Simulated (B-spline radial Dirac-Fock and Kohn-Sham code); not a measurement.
**3d5/2 emission of Pa³⁺**

System: Pa³⁺, [Rn] 5f2, inside a Watson sphere of charge -3 and radius 2 Å (a model of the Madelung potential; inside it an electron's potential energy is raised by 21.6 eV).

The run's input, task.json:

```json
{"items": [{
  "Z": 91,
  "q": 3,
  "cfg": [[1, 0, 2], [2, 0, 2], [2, 1, 6], [3, 0, 2], [3, 1, 6], [3, 2, 10], [4, 0, 2], [4, 1, 6], [4, 2, 10], [4, 3, 14], [5, 0, 2], [5, 1, 6], [5, 2, 10], [5, 3, 2], [6, 0, 2], [6, 1, 6]],
  "A": 231,
  "rrms": 5.6995,
  "watson": [-3, 2.0],
  "do": ["binding", "quiet", "decay"],
  "holes": ["K", "L1", "L2", "L3", "M1", "M2", "M3", "M4", "M5", "N1", "N2", "N3", "N4", "N5", "N6", "N7"]
}]}
```

Command: `python xray_run.py task.json out`

The computed values come from a B-spline atomic structure program: independent-particle radiative and Coulomb Auger rates from relativistic LDA hole-state orbitals, with Dirac-Fock energies.

```tsv
line	multipole	energy (eV)	width (meV)	share (%)
M5-N3	E1	2431.2	4.27	2.76
M5-N6	E1	3075.7	7.15	4.63
M5-N7	E1	3085.6	140	90.7
M5-O3	E1	3245.2	0.976	0.632
M5-P3	E1	3425.6	0.174	0.112
M5-O6	E1	3443.7	0.0875	0.0566
M5-O7	E1	3444.3	1.70	1.10
```

The listed lines hold 100.0 % of the radiative rate. The radiative width is 0.155 eV in the length form and 0.155 eV in the velocity form; the two differ because the transition energies are not eigenvalue differences of the potential that gave the orbitals.
